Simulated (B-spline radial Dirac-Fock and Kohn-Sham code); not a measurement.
## Auger decay of the 4s hole in At⁵⁺

System: the At⁵⁺ ion, [Xe] 4f14 5d10 6s2, inside a Watson sphere of charge -5 and radius 3 Å (a model of the Madelung potential; inside it an electron's potential energy is raised by 24.0 eV).

Input file task.json (cfg lists n, l and occupation; rrms is the nuclear radius in fm):

```json
{"items": [{
  "Z": 85,
  "q": 5,
  "cfg": [[1, 0, 2], [2, 0, 2], [2, 1, 6], [3, 0, 2], [3, 1, 6], [3, 2, 10], [4, 0, 2], [4, 1, 6], [4, 2, 10], [4, 3, 14], [5, 0, 2], [5, 1, 6], [5, 2, 10], [6, 0, 2]],
  "A": 210,
  "rrms": 5.5391,
  "watson": [-5, 3.0],
  "do": ["binding", "quiet", "decay"],
  "holes": ["K", "L1", "L2", "L3", "M1", "M2", "M3", "M4", "M5", "N1", "N2", "N3", "N4", "N5", "N6", "N7"]
}]}
```

Run with: `python xray_run.py task.json out`

Model: a relativistic independent-particle model: LDA orbitals of the hole state, radiative multipoles to third order, Auger rates from the Coulomb interaction with a continuum orbital, Dirac-Fock energies. Program: a radial B-spline solver. Kinetic energies are configuration averages from the vacuum level; the two-hole energies are estimated from single-hole states.

```
transition  kinetic energy (eV)  width (meV)  share (%)
   N1-N3N6                 2.78          327        2.4
   N1-N3N7                 9.99          520        3.9
   N1-N3O1                21.33          864        6.4
   N1-N2O4                37.98         1140        8.5
   N1-N2O5                42.13         1800       13.4
   N1-N3O2                74.19          995        7.4
   N1-N2P1                77.07          161        1.2
   N1-N3O3                105.8         1030        7.7
   N1-N3O4                185.1          878        6.5
   N1-N3O5                189.5         1100        8.2
   N1-N3P1                224.3          156        1.2
   N1-N4O1                248.1          306        2.3
   N1-N5N7                265.9          130        1.0
   N1-N5O1                275.6          432        3.2
   N1-N5O2                328.6          171        1.3
   N1-N4O3                332.4          127        0.9
   N1-N5O3                360.0          144        1.1
   N1-N6N6                556.0          158        1.2
   N1-N6N7                561.4          309        2.3
   N1-N7N7                568.5          262        2.0
   N1-N6O1                573.8          354        2.6
   N1-N7O1                580.1          460        3.4
   N1-N6O3                658.0          192        1.4
   N1-N7O3                664.4          207        1.5
```

Coster-Kronig rates are the weakest part of this model and often come out 1.5 to 2.5 times too large. The listed channels hold 91 % of the non-radiative rate. Summed by principal shells, of 13.4 eV in all: NNO 79.1 %, NNN 14.9 %, NNP 3.9 %, NOO 1.9 %, NOP 0.2 %.

Values without a named source are computed, but for edge energies of neutral atoms, which are taken from tables.
